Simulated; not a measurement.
Values are calculated unless marked as measured or tabulated.
Rn7+, 79 electrons, occupied as [Xe] 4f14 5d10 6s1.

Code: a radial shooting solver on a logarithmic mesh with Libxc functionals. Model: non-relativistic Kohn-Sham, LDA (Slater exchange, Perdew-Wang correlation), spin-unpolarised, spherical densities, point nucleus; relativity is left out, which matters for an element this heavy.

Energy parts (eV):
| part | energy |
|---|---|
| total | -594582.84 |
| kinetic | 594407.77 |
| electron-nucleus | -1406671.85 |
| Hartree | 227997.56 |
| exchange-correlation | -10316.33 |

Orbitals (lengths in bohr, moments of r in powers of bohr; <r^-3> diverges for s and p1/2):
orbital  occ.  eigenvalue (eV)  <r^-3>   <1/r>      <r>
1s          2        -87291.68       -   85.40  0.01760
2s          2        -14958.28       -   20.19  0.07386
2p          6        -14440.13   22760   20.23  0.06232
3s          2        -3713.986       -   7.890   0.1850
3p          6        -3463.769    5066   7.854   0.1758
3d         10        -2994.997   914.0   7.798   0.1528
4s          2        -934.2976       -   3.515   0.4006
4p          6        -822.1340    1256   3.436   0.4016
4d         10        -613.7088   204.9   3.273   0.4018
4f         14        -328.0607   49.56   2.998   0.3990
5s          2        -243.3558       -   1.570   0.8560
5p          6        -202.8379   268.6   1.475   0.9030
5d         10        -134.0122   34.18   1.258    1.039
6s          1         -89.2547       -  0.7178    1.803

The highest occupied level is 6s at -89.255 eV. Virial ratio -V/T = 2.00029. The electron density at the nucleus is 4.573e+05 e/bohr^3. The density falls to 0.001 e/bohr^3 at r = 2.91 bohr. Summed over all electrons, <r^2> = 29.51 bohr^2, which gives a Langevin (diamagnetic) susceptibility term of -23.4 x 10^-6 cm^3/mol.

Cost: the run behind this took 0.11 s of wall time on one thread (processor not recorded).
